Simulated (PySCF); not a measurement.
PySCF was given this input:
```python
from pyscf import gto, scf, mp

mol = gto.M(
    atom='''
C    -1.93226118   -0.87877838   -1.08309144
C    -1.16615806   -0.14511909   -0.07081910
C    -1.75632854    1.22564485    0.26526519
O     0.19073755    0.01307569   -0.54660046
C     1.17683098   -0.11673203    0.33964215
C     2.51978152    0.05901122   -0.32114520
O     1.00976696   -0.36191531    1.50618197
H    -1.44871035   -1.62616847   -1.67889592
H    -2.96093549   -0.64248765   -1.26083837
H    -1.08549622   -0.72327435    0.87341570
H    -1.76997595    1.85092644   -0.62406514
H    -2.77012522    1.10472935    0.63505391
H    -1.15615889    1.71025297    1.03154598
H     2.90572232   -0.92450228   -0.58295465
H     2.41993657    0.65210946   -1.22451736
H     3.21051858    0.52497187    0.37549431
''',
    basis='def2-svp',
    spin=1,
    verbose=4,
)

mf = scf.UHF(mol)
mf.kernel()

pt = mp.MP2(mf)
pt.kernel()
print('E(MP2) = %.10f' % pt.e_tot)
```

Give the total energy at the level MP2/def2-SVP (PySCF).

-345.0680 Eh

Give the SCF-reference Mulliken (on the basis functions themselves) charges in atom order at the level MP2/def2-SVP.

C1 -0.07, C2 0.13, C3 -0.01, O4 -0.54, C5 0.40, C6 -0.01, O7 -0.42, H8 0.06, H9 0.06, H10 0.08, H11 0.04, H12 0.04, H13 0.05, H14 0.07, H15 0.06, H16 0.06

What SCF-reference dipole moment does MP2/def2-SVP give?

2.00 D

Give the SCF-reference <S^2> at the level MP2/def2-SVP.

0.762

These values belong to the state on which the SCF converged, which isn't shown to be the lowest.
